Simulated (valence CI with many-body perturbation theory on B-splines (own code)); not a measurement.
**Hyperfine factors and g values of Ts84+**

Computed by configuration interaction combined with many-body perturbation theory (CI+MBPT): five valence electrons over a frozen Dirac-Fock core [Ar] 3d10, a basis of 11 s, 11 p, 10 d, 8 f, 5 g, 2 h functions for each j, with the one-electron correlation potential Σ1 (screened to all orders), the two-electron term Σ2, the three-electron term Σ3, Breit, model QED; selected single and double excitations, second order for the rest, scaled by the run's own slope (own B-spline code, finite nucleus).

The last digits are not significant, and no measured levels were compared; by estimate large intervals hold to a few tenths of a per cent, small ones and those within an open d or f shell to about a per cent. Among the levels kept, up to 2300 cm⁻¹ of a level comes from second order outside the variational space, and about a tenth of that is noise between levels of different J, which matters for small intervals. The start configuration was taken from a lighter ion of the sequence.

A/g_I is the dipole constant over the nuclear g factor μ/I (μ in nuclear magnetons, uniformly magnetised nucleus), B/Q the quadrupole constant per barn. Both hold the static response of the core; the bare values leave it out. Large factors of s and p1/2 electrons are usually good to 5 to 10 %; those of open d and f shells near neutrality can be off by tens of per cent, and small factors of p3/2, d and f electrons come from cancelling terms and can be off by a factor of two or in sign, in half-filled shells by more. B is blank for J = 1/2, where it vanishes, and for nearly pure S terms. Energies count from the lowest level.

Levels are named by their leading jj configuration (3d3/2^4 stands for four electrons in 3d with j = 3/2), which in mixed levels can hold well under half, so a name can repeat and another be missing. Letters in brackets count levels of one name in rising energy.

```tsv
Level	E (Ry)	g	A/g_I (MHz)	A/g_I bare	B/Q (MHz/b)	B/Q bare
(4s^2 4p1/2^2 4p3/2) J=3/2	0.00	1.322	349000	335000	869000	851000
(4s^2 4p1/2^2 4d3/2) J=3/2	23.49	0.780	192000	192000	170000	168000
(4s^2 4p1/2^2 4d5/2) J=5/2	40.07	1.187	65200	65800	128000	124000
(4s^2 4p1/2^2 4f5/2) J=5/2	64.82	0.841	35400	42000	28200	22400
(4s^2 4p1/2^2 4f7/2) J=7/2	70.22	1.129	21200	23200	21700	11300
(4s^2 4p1/2 4p3/2^2) J=3/2	90.46	1.453	-2460000	-2420000	27600	27000
(4s^2 4p1/2 4p3/2^2) J=5/2	91.11	1.182	3170000	3090000	3590	3610
(4s^2 4p1/2 4p3/2^2) J=1/2	92.10	0.640	1.44e+07	1.41e+07		
(4s 4p1/2^2 4p3/2^2) J=5/2	106.94	1.450	6220000	6070000	78200	76600
(4s 4p1/2^2 4p3/2^2) J=1/2	109.07	1.988	2.92e+07	2.85e+07		
(4s 4p1/2^2 4p3/2^2) J=3/2	109.16	1.177	-5300000	-5180000	-50100	-49100
(4s^2 4p1/2 4p3/2 4d3/2) J=5/2 [a]	113.71	0.956	2390000	2340000	-71800	-69700
(4s^2 4p1/2 4p3/2 4d3/2) J=3/2 [a]	113.88	0.881	2250000	2200000	-510000	-499000
(4s^2 4p1/2 4p3/2 4d3/2) J=1/2 [a]	113.89	0.187	6330000	6200000		
(4s^2 4p1/2 4p3/2 4d3/2) J=7/2	114.46	1.000	2290000	2240000	1030000	1010000
(4s^2 4p1/2 4p3/2 4d3/2) J=5/2 [b]	116.56	1.129	-973000	-952000	944000	925000
(4s^2 4p1/2 4p3/2 4d3/2) J=3/2 [b]	116.86	1.177	-122000	-122000	73000	70800
(4s^2 4p1/2 4p3/2 4d3/2) J=1/2 [b]	116.99	1.662	4490000	4370000		
(4s^2 4p1/2 4p3/2 4d5/2) J=7/2 [a]	129.20	1.300	-1410000	-1380000	934000	913000
(4s^2 4p1/2 4p3/2 4d5/2) J=9/2	129.96	1.171	1760000	1720000	992000	970000
(4s 4p1/2^2 4p3/2 4d3/2) J=5/2 [a]	130.16	1.227	4690000	4580000	305000	298000
(4s 4p1/2^2 4p3/2 4d3/2) J=3/2 [a]	130.22	1.226	1930000	1880000	22200	21100
(4s^2 4p1/2 4p3/2 4d5/2) J=3/2 [a]	130.23	1.312	-2750000	-2690000	-360000	-353000
(4s 4p1/2^2 4p3/2 4d3/2) J=1/2 [a]	130.30	2.239	1.53e+07	1.49e+07		
(4s^2 4p1/2 4p3/2 4d5/2) J=5/2 [a]	130.49	1.095	2800000	2740000	-629000	-616000
(4s 4p1/2^2 4p3/2 4d3/2) J=7/2	130.95	1.200	4520000	4410000	1020000	1000000
(4s^2 4p1/2 4p3/2 4d5/2) J=5/2 [b]	131.66	1.296	-1680000	-1640000	-42300	-41700
(4s^2 4p1/2 4p3/2 4d5/2) J=7/2 [b]	131.96	1.134	2180000	2130000	-98300	-96700
(4s 4p1/2^2 4p3/2 4d3/2) J=3/2 [b]	132.20	1.005	2530000	2470000	-464000	-454000
(4s^2 4p1/2 4p3/2 4d5/2) J=3/2 [b]	132.33	0.934	4670000	4570000	89600	87500
(4s^2 4p1/2 4p3/2 4d5/2) J=1/2	132.45	1.218	-4810000	-4690000		
(4s 4p1/2^2 4p3/2 4d3/2) J=5/2 [b]	132.71	0.926	-2360000	-2310000	590000	579000
(4s 4p1/2^2 4p3/2 4d3/2) J=1/2 [b]	132.87	0.539	5200000	5090000		
(4s^2 4p1/2 4d3/2^2) J=5/2	137.71	0.755	2930000	2870000	36800	36000
(4s^2 4p1/2 4d3/2^2) J=1/2	140.35	0.638	1.43e+07	1.40e+07		
(4s^2 4p1/2 4d3/2^2) J=3/2	140.95	0.804	-2640000	-2570000	-16400	-16100
(4s 4p1/2^2 4p3/2 4d5/2) J=9/2	145.40	1.321	3480000	3390000	995000	972000
(4s 4p1/2^2 4p3/2 4d5/2) J=5/2 [a]	146.77	1.355	5690000	5560000	-509000	-498000
(4s 4p1/2^2 4p3/2 4d5/2) J=7/2 [a]	147.40	1.251	1270000	1240000	564000	552000
(4s 4p1/2^2 4p3/2 4d5/2) J=3/2 [a]	147.64	1.105	-3880000	-3790000	-501000	-491000
```

The calculation behind this took 4.7 min of wall time on one thread of Arm Neoverse V1. The host was shared with other jobs.
